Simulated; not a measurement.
Reactions of `C[CH2][AlH][Br]`.

Program: an electronic-structure code. Geometries: PBE0-D4/def2-TZVP. ΔE: electronic, gas phase. CCSD(T)/CBS adds triple-zeta CCSD(T) − MP2 to the extrapolated MP2 energy (def2 sets, frozen cores). This one scheme is used for every species. Functionals use def2-TZVPP. def2 core potentials past Kr. For Br, Se, Te outer-core shells are correlated without core-valence functions, which leaves a few kJ/mol of doubt a bond. Scalar relativity is left out up to krypton. Each species was taken in one conformer, which may not be the lowest.

| reaction | r2SCAN-D4 (kJ/mol) | ωB97M-V (kJ/mol) | MP2/CBS(def2) (kJ/mol) | CCSD(T)/CBS(def2) (kJ/mol) |
| --- | --- | --- | --- | --- |
| `C[CH2][AlH][Br]` + H₂ → `[CH3][AlH][Br]` + CH₄ | -87 | -86 | -81 | -84 |
| `C[CH2][AlH][Br]` + SiH₄ → `[SiH3][AlH][Br]` + `CC` | -18 | -8 | -7 | -14 |
| `C[CH2][AlH][Br]` + H–F → `F[CH2][AlH][Br]` + CH₄ | 51 | 55 | 77 | 66 |
| `C[CH2][AlH][Br]` + `C=NB(F)F` → `C=[N][AlH][CH2]C` + `FB(F)Br` | 94 | 97 | 96 | 97 |
| `C[CH2][AlH][Br]` + `[SiH2]1[SiH2][Se]1` → `C[SiH]1[SiH2][Se]1` + `[CH3][AlH][Br]` | -67 | -64 | -67 | -63 |
| `C[CH2][AlH][Br]` + `O[SiH3]` → `[SiH3][O][AlH][Br]` + `CC` | -174 | -170 | -175 | -174 |
| `C[CH2][AlH][Br]` + H₂Te → `C[CH2][AlH][TeH]` + HBr | 45 | 49 | 39 | 42 |
| `C[CH2][AlH][Br]` + `CCCCCC` → `CCCCCCCC` + `[AlH2][Br]` | 35 | 33 | 33 | 30 |
| `C[CH2][AlH][Br]` + H₂S → `[SH][AlH][Br]` + `CC` | -131 | -124 | -130 | -127 |
| `C[CH2][AlH][Br]` + `[AlH2][SiH3]` → `C[CH2][AlH][AlH][SiH3]` + HBr | 167 | 177 | 183 | 168 |

Largest T1 diagnostic: 0.013, for `C=NB(F)F`.

Wall times of runs on species here (2 to 26 atoms): PBE0-D4/def2-TZVPP single point (26 runs), 0.05 to 4 s each on 2 to 6 threads, plus one NVIDIA H100 GPU for 2 of the runs; PBE0-D4/def2-TZVP vibrational analysis (21 runs), 0.15 s to 3.2 min each on 2 to 4 threads. They ran on various AMD EPYC, Arm Neoverse and Intel Xeon processors (where recorded). Some hosts and some GPUs were shared, and the program was a development build.
